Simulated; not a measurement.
One change: `C=[C](F)[GaH][AlH2]` becomes `C=C(F)Br`.

PBE0-D4/def2-TZVP geometries, multiplicity 1. Each molecule was computed in one conformer, which needn't be the lowest.

Scalar relativity is left out up to krypton. Spin–orbit coupling is left out; it splits and shifts lone-pair levels of the heavy atoms by tenths of an eV.

```json
{"property": "HOMO energy (PBE/def2-TZVPP) / eV", "`C=[C](F)[GaH][AlH2]`": "-6.07"}
{"property": "HOMO energy (B3LYP/def2-TZVPP) / eV", "`C=[C](F)[GaH][AlH2]`": "-6.94"}
{"property": "HOMO–LUMO gap (ωB97M-V/def2-TZVPP) / eV", "`C=[C](F)[GaH][AlH2]`": "8.67"}
{"property": "HOMO–LUMO gap (PBE/def2-TZVPP) / eV", "`C=[C](F)[GaH][AlH2]`": "3.11"}
{"property": "LUMO energy (PBE/def2-TZVPP) / eV", "`C=[C](F)[GaH][AlH2]`": "-2.96"}
{"property": "HOMO–LUMO gap (B3LYP/def2-TZVPP) / eV", "`C=[C](F)[GaH][AlH2]`": "4.53"}
```

Question: Give the same properties after the change, and the shifts. (Best estimate.)

Answer: Computed: 
```tsv
property	`C=C(F)Br`	shift
HOMO energy (PBE/def2-TZVPP) / eV	-6.38	-0.31
HOMO energy (B3LYP/def2-TZVPP) / eV	-7.36	-0.42
HOMO–LUMO gap (ωB97M-V/def2-TZVPP) / eV	11.78	3.11
HOMO–LUMO gap (PBE/def2-TZVPP) / eV	5.22	2.11
LUMO energy (PBE/def2-TZVPP) / eV	-1.16	1.80
HOMO–LUMO gap (B3LYP/def2-TZVPP) / eV	6.94	2.41
```

With PBE0 the HOMO falls by 0.46 eV and the LUMO rises by 2.03 eV, so the gap widens by about 2.49 eV. PBE moves the HOMO by -0.31 eV and ωB97M-V by -0.65 eV.

Positive LUMOs are unbound, so they and the gaps depend on the basis.

B3LYP here is the variant with VWN-RPA as its local correlation; programs differ in this.

Wall times of runs on species here (6 to 10 atoms): PBE0-D4/def2-TZVPP single point (2 runs), 4.6 to 5.5 s each on 2 to 4 threads; B97M-V/def2-TZVPP single point (2 runs), 13 s each on 2 to 4 threads; PBE0-D4/def2-TZVP relaxation (2 runs), 34 s to 2.4 min each on 2 to 4 threads; PBE0-D4/def2-TZVP vibrational analysis, 4.3 min on 4 threads. The processor was Arm Neoverse V1 (where recorded). Some hosts were shared with other jobs. The program was a development build.
